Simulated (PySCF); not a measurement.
Spin-Hamiltonian simulation

Molecule: `C=Cc1ncn[nH]1`, C₄H₅N₃.

Bonds (- single, = double, # triple, : aromatic): C1=C2 1.328 Å, C2-C3 1.441 Å, C3:N4 1.322 Å, N4:C5 1.342 Å, C5:N6 1.314 Å, N6:N7 1.337 Å, N7:C3 1.357 Å. C1 carries H8, H9; C2 carries H10; C5 carries H11; N7 carries H12. H9 is cis to C3; H8 is trans to C3.

[PySCF 2.14: shieldings: GIAO PBE0/pcSseg-1; GFN2-xTB geometry; B3LYP/pcJ-1 coupling constants (spin–dipole term only in couplings to heteroatoms); single conformer; no solvent model; non-relativistic]

δ = σ(ref) − σ, references computed at the same level: ¹H (σref 31.72) against TMS.

Shifts (ppm): H8 5.95, H9 7.23, H10 6.60, H11 7.96.
Couplings (Hz): H8–H9: 0.5; H8–H10: 12.1; H8–H11: -0.2; H9–H10: 18.0; H10–H11: 0.8.

The 4-spin Hamiltonian (Zeeman plus full scalar coupling among like nuclei) was diagonalised exactly; lines are Lorentzian, 1.0 Hz wide, and the maxima above 3 % are listed with the tallest set to 100.

(1) Give the ¹H peak list of this spin system at 60 MHz.

(2) And at 400 MHz?

(3) Among coupled protons with different shifts, which pair is furthest from first order, and how does the field change that?

## Answers

(1) 
δ in ppm (height): 7.963 (99), 7.957 (100), 7.423 (22), 7.399 (25), 7.130 (57), 7.107 (58), 6.829 (30), 6.820 (29), 6.637 (42), 6.628 (42), 6.536 (7), 6.527 (7), 6.343 (23), 6.334 (23), 6.042 (51), 6.018 (51), 5.849 (30), 5.825 (27)

(2) 
```tsv
Hz	ppm	height
3184.3	7.961	100
3183.7	7.959	100
2901.3	7.253	57
2883.3	7.208	66
2655.2	6.638	26
2654.6	6.636	26
2643.1	6.608	29
2642.5	6.606	29
2637.2	6.593	23
2636.6	6.591	23
2625.1	6.563	25
2624.5	6.561	25
2385.9	5.965	64
2373.8	5.935	59
```

(3) H9 and H10: Δν/J is about 2.1 at 60 MHz (strongly coupled) and 14.0 at 400 MHz (close to first order). J in Hz doesn't depend on the field, while Δν in Hz grows in proportion to it.

The OH or NH signal is concentration- and solvent-dependent in practice; the value given is the gas-phase one. Unscaled 3J(H,H) at this level run about 10 % above measured values.

Wall-clock times with 12 atoms in the input: PBE0/pcSseg-1 NMR shielding, 18 s; B3LYP/pcJ-1 indirect spin-spin coupling, 58 s. They ran on one thread of Arm Neoverse V1. The times give a sense of scale, and aren't a controlled comparison. The hosts were shared with other jobs, which can slow a run.
